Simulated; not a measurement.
A set of 12 reactions (redistribution), with CCSD(T)/CBS values in kJ/mol:

```csv
reaction,ΔE
`C=NB(F)Cl` + `BN` → `NB(F)Cl` + `BN=C`,-22.4
`[SbH2][I]` + `C/C(O)=[N]\[AlH2]` → `C/C(O)=[N]\[SbH2]` + `[AlH2][I]`,41.1
`C[N](C)[Al]([OH])[OH]` + `C[CH](C)[Sn][OH]` → `C[CH](C)[Al]([OH])[N](C)C` + `[OH][Sn][OH]`,38.0
`CO[SiH](Cl)C#N` + `F[SiH]([SiH3])[SiH3]` → `CO[SiH2]C#N` + `F[SiH]([SiH3])[SiH2]Cl`,14.8
`CN([SiH2]O)[SiH2]O` + `CNBO` → `OBN[SiH2]O` + `CN(C)[SiH2]O`,5.5
`S[SiH2]BCCl` + `C[O][AlH2]` → `[AlH2][BH]CCl` + `CO[SiH2]S`,68.9
`CC(C)[O][In]([Cl])[Cl]` + `CO[SiH3]` → `C[O][In]([Cl])[Cl]` + `CC(C)O[SiH3]`,9.7
`[SiH3][SiH2]Cl` + `O[SiH](F)[SiH3]` → `F[SiH]([SiH3])[SiH2]Cl` + `O[SiH3]`,28.4
`COB(C)O[SiH3]` + `CB(N)CCl` → `COB(N)O[SiH3]` + `CB(C)CCl`,41.3
`C=[C](N)[AlH2]` + `CSB(C)O` → `C[S][AlH2]` + `C=C(N)B(C)O`,-53.1
`[Cl][Ga]([Cl])[SeH]` + `N=C([SiH3])Cl` → `[Cl][Ga]([Cl])[Cl]` + `N=C([SiH3])[SeH]`,-4.3
`[NH2][Sc]([NH2])[Cl]` + `C[O][Mg][OH]` → `[NH2][Sc]([OH])[Cl]` + `C[O][Mg][NH2]`,-12.8
```

Computed with an electronic-structure code on PBE0-D4/def2-TZVP structures; ΔE is electronic, products minus reactants. CCSD(T)/CBS adds triple-zeta CCSD(T) − MP2 to the extrapolated MP2 energy (def2 sets, frozen cores). This one scheme is used for every species. Double bonds are as drawn, so ΔE can hold a change between cis and trans. Functionals use def2-TZVPP. B3LYP here is the variant with VWN-RPA as its local correlation; programs differ in this. def2 core potentials past Kr. For Ga, I, In, Mg, Sb, Sc, Se, Sn outer-core shells are correlated without core-valence functions, which leaves a few kJ/mol of doubt a bond. Scalar relativity is left out up to krypton. One conformer a species, not always the lowest. Close contacts that the SMILES don't draw, and that count in the energies: Cl···B 2.14 Å in `S[SiH2]BCCl`; Cl···B 2.18 Å in `[AlH2][BH]CCl`.

Problem. Give the mean, mean absolute and largest difference (level minus CCSD(T)/CBS, kJ/mol) for: PBE-D4, r2SCAN-D4, PBE0-D4, PBE, r2SCAN, PBE0, B3LYP, MP2/def2-TZVPP, SCS-MP2/def2-TZVPP, CCSD/def2-TZVPP, HF/def2-QZVPP, MP2/def2-QZVPP, HF/CBS(def2), CCSD/CBS(def2). (An estimate is asked.)

Solution. The calculation gave: 
```tsv
level	mean	mean absolute	largest
PBE-D4	0.3	3.9	-11.7
r2SCAN-D4	0.3	3.1	-7.9
PBE0-D4	0.1	2.1	5.4
PBE	-0.1	4.5	-12.5
r2SCAN	0.3	3.1	-8.1
PBE0	-0.2	2.8	7.9
B3LYP	0.4	4.0	18.5
MP2/def2-TZVPP	0.4	2.7	7.1
SCS-MP2/def2-TZVPP	-0.1	2.1	6.3
CCSD/def2-TZVPP	-0.2	2.2	7.9
HF/def2-QZVPP	-1.5	7.2	15.6
MP2/def2-QZVPP	0.4	1.8	4.4
HF/CBS(def2)	-1.5	7.3	15.7
CCSD/CBS(def2)	-0.2	1.4	3.3
```

The largest T1 diagnostic in the set is 0.018, for `[OH][Sn][OH]` (customary mark 0.02).

CCSD(T)/CBS is a level of theory with its own doubt, and the functionals carry their triple-zeta basis error, so these figures describe this set and don't rank the functionals.

Wall times of runs on species here (4 to 22 atoms): PBE-D4/def2-TZVPP single point (47 runs), 0.6 to 15 s each on 2 to 8 threads, plus one NVIDIA H100 GPU for 5 of the runs; r2SCAN-D4/def2-TZVPP single point (47 runs), 1.1 to 18 s each on 2 to 8 threads, plus one NVIDIA H100 GPU for 5 of the runs; PBE0-D4/def2-TZVP relaxation (47 runs), 3.3 s to 7.6 min each on 2 to 8 threads, plus one NVIDIA H100 GPU for 6 of the runs; PBE0-D4/def2-TZVP vibrational analysis (35 runs), 4.3 s to 7.9 min each on 2 to 8 threads, plus one NVIDIA H100 GPU for one of the runs. They ran on various AMD EPYC, Arm Neoverse and Intel Xeon processors (where recorded). Some hosts and some GPUs were shared, so the times are rough. The program was a development build.
